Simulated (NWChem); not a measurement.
```tsv
	SMILES	formula	geometry optimised at
A	C=[CH][InH][NH2]	C2H6InN	PBE0/def2-SVP
B	[Cl][Ge][Cl]	GeCl2, singlet	PBE0/def2-SVP
C	C=CBN	C2H6BN	PBE0/def2-SVP
D	[Cl][Ge][Br]	GeBrCl, singlet	PBE0/def2-SVP
```

### Question
Rank by vertical ionisation energy (ΔSCF), lowest first, as NWChem gives it at PBE/def2-SVP; def2 core potentials past Kr. Flexible species stand in one conformer each, which need not be the lowest.

### Answer
A (8.54 eV), C (9.43 eV), D (9.80 eV), B (10.05 eV)
